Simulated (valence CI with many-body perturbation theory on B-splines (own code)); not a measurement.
The numbers below are computed, except where a source is named.
Basis-set convergence for Hs XCIV

Method: valence CI with perturbative core correlation (CI+MBPT): five valence electrons over a frozen Dirac-Fock core [Ne], radial functions for each j: 9 s, 9 p, 8 d, 6 f, 3 g, 1 h, with the one-electron correlation potential Σ1 (screened to all orders), the two-electron term Σ2, the three-electron term Σ3, Breit, model QED; selected single and double excitations, second order for the rest, scaled by the run's own slope (own B-spline code, finite nucleus).

The last digits are not significant, and no measured levels were compared; by estimate large intervals hold to a few tenths of a per cent, small ones and those within an open d or f shell to about a per cent. Among the levels kept, up to 1300 cm⁻¹ of a level comes from second order outside the variational space, and about a tenth of that is noise between levels of different J, which matters for small intervals.

The reference run has the lowest level (3s^2 3p1/2^2 3p3/2) J=3/2 and an ionisation energy of 14819.2 eV. Its largest variational space holds 20000 state functions.

Levels are named by their leading jj configuration (3d3/2^4 stands for four electrons in 3d with j = 3/2), which in mixed levels can hold well under half, so a name can repeat and another be missing. Letters in brackets count levels of one name in rising energy.

Changed runs:
A. basis 6 s, 6 p, 5 d, 3 f, 1 g
B. basis 5 s, 5 p, 4 d, 2 f

Excitation energies of the reference run in cm⁻¹, and shifts in cm⁻¹:

```
                             Level  Reference       A      B
        (3s^2 3p1/2^2 3d3/2) J=3/2    3041810    +293   +721
        (3s^2 3p1/2^2 3d5/2) J=5/2    6946970    +455  +1133
        (3s^2 3p1/2 3p3/2^2) J=3/2   19383200     -37   -445
        (3s^2 3p1/2 3p3/2^2) J=5/2   19511300    +151   +130
        (3s^2 3p1/2 3p3/2^2) J=1/2   19724800     +82   +201
        (3s 3p1/2^2 3p3/2^2) J=5/2   22024100    -110   -615
(3s^2 3p1/2 3p3/2 3d3/2) J=3/2 [a]   22268400     +36   -328
(3s^2 3p1/2 3p3/2 3d3/2) J=5/2 [a]   22355600    +257   +190
(3s^2 3p1/2 3p3/2 3d3/2) J=1/2 [a]   22375100     +23   -220
(3s^2 3p1/2 3p3/2 3d3/2) J=1/2 [b]   22443600     +56    -68
(3s^2 3p1/2 3p3/2 3d3/2) J=3/2 [b]   22458200    +182   +148
    (3s^2 3p1/2 3p3/2 3d3/2) J=7/2   22494500    +521  +1096
            Ionisation energy (eV)    14819.2  -0.038  -0.16
```

Run times: 3 timed runs behind this took 18 to 35 s of wall time each, on one thread of Arm Neoverse V1. The hosts were shared with other jobs.
